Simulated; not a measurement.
A set of 12 reactions (hydrogenolysis), with CCSD(T)/CBS values in kJ/mol:

```csv
reaction,ΔE
`[CH3][Al]([Cl])[N]=C=O` + H₂ → `O=C=[N][AlH][Cl]` + CH₄,-16.6
`[SiH3][GeH]([SiH3])[SiH3]` + H₂ → `[SiH3][GeH2][SiH3]` + SiH₄,9.3
`C[SiH](O)[SeH]` + H₂ → `O[SiH2][SeH]` + CH₄,-11.9
`O[SiH2]S[SiH2]Cl` + H₂ → `O[SiH2]S[SiH3]` + HCl,84.4
`BOC(O)[SiH3]` + H₂ → `BOCO` + SiH₄,-51.1
`[CH3][GeH2][CH2]O` + H₂ → `[CH3][GeH3]` + CH₃OH,-45.6
`CCB(C)S` + H₂ → `CBS` + `CC`,-20.2
`FC(F)C(F)(C(F)F)C(F)(F)F` + H₂ → `FC(F)C(F)C(F)(F)F` + `FCF`,-64.8
`CO[SiH](N)S` + H₂ → `N[SiH2]S` + CH₃OH,96.7
`CB(O)[SiH2][AlH2]` + H₂ → `CB[SiH2][AlH2]` + H₂O,116.0
`NB(O)[SiH](F)F` + H₂ → `NB(O)[SiH2]F` + H–F,121.6
`C[CH]1[NH][Al]1[Br]` + H₂ → `C[CH]1[NH][AlH]1` + HBr,138.1
```

Calculated with an electronic-structure code (gas phase, PBE0-D4/def2-TZVP geometries, no zero-point term in ΔE). CBS: MP2 limit from def2 TZ/QZ plus the TZ coupled-cluster correction, frozen cores. This one scheme is used for every species. Functionals use def2-TZVPP. For Br, Ge, Se outer-core shells are correlated without core-valence functions, which leaves a few kJ/mol of doubt a bond. Scalar relativity is left out up to krypton. One conformer a species, not always the lowest.

Q: Give the mean, mean absolute and largest difference (level minus CCSD(T)/CBS, kJ/mol) for: PBE-D4, r2SCAN-D4, ωB97M-V, PBE, r2SCAN, PBE0, HF/def2-TZVPP, MP2/def2-TZVPP, SCS-MP2/def2-TZVPP, CCSD/def2-TZVPP, HF/def2-QZVPP, MP2/def2-QZVPP, HF/CBS(def2), MP2/CBS(def2). (Estimate.)

A: the program gave:
```
             level   mean  mean absolute  largest
            PBE-D4    1.2            4.1      7.8
         r2SCAN-D4    3.7            3.7      8.8
           ωB97M-V    0.1            2.5     -5.9
               PBE   -5.1            5.6    -15.3
            r2SCAN    1.9            2.6      7.6
              PBE0   -7.6            7.6    -14.9
     HF/def2-TZVPP  -22.5           23.0    -36.5
    MP2/def2-TZVPP    4.0            4.0      8.3
SCS-MP2/def2-TZVPP   -2.3            3.9     -8.0
   CCSD/def2-TZVPP   -6.4            6.4    -11.8
     HF/def2-QZVPP  -22.7           23.5    -37.5
    MP2/def2-QZVPP    5.0            5.0      8.9
      HF/CBS(def2)  -22.7           23.6    -37.6
     MP2/CBS(def2)    5.8            5.8     11.3
```

The largest T1 diagnostic in the set is 0.015, for `O=C=[N][AlH][Cl]` (customary mark 0.02).

CCSD(T)/CBS is a level of theory with its own doubt, and the functionals carry their triple-zeta basis error, so these figures describe this set and don't rank the functionals.

Wall times of runs on species here (2 to 14 atoms): PBE-D4/def2-TZVPP single point (34 runs), 0.1 to 4.9 s each on 2 to 4 threads, plus one NVIDIA H100 GPU for 2 of the runs; B97M-V/def2-TZVPP single point (31 runs), 0.15 to 20 s each on 2 to 4 threads, plus one NVIDIA H100 GPU for 2 of the runs; MP2/def2-QZVPP single point (24 runs), 3.8 to 57 s each on 2 to 4 threads, plus one NVIDIA H100 GPU for 2 of the runs; PBE0-D4/def2-TZVP vibrational analysis (31 runs), 0.15 s to 6.1 min each on 2 to 4 threads, plus one NVIDIA H100 GPU for 2 of the runs. They ran on various AMD EPYC, Arm Neoverse and Intel Xeon processors (where recorded). Some hosts and some GPUs were shared with other jobs. The program was a development build.
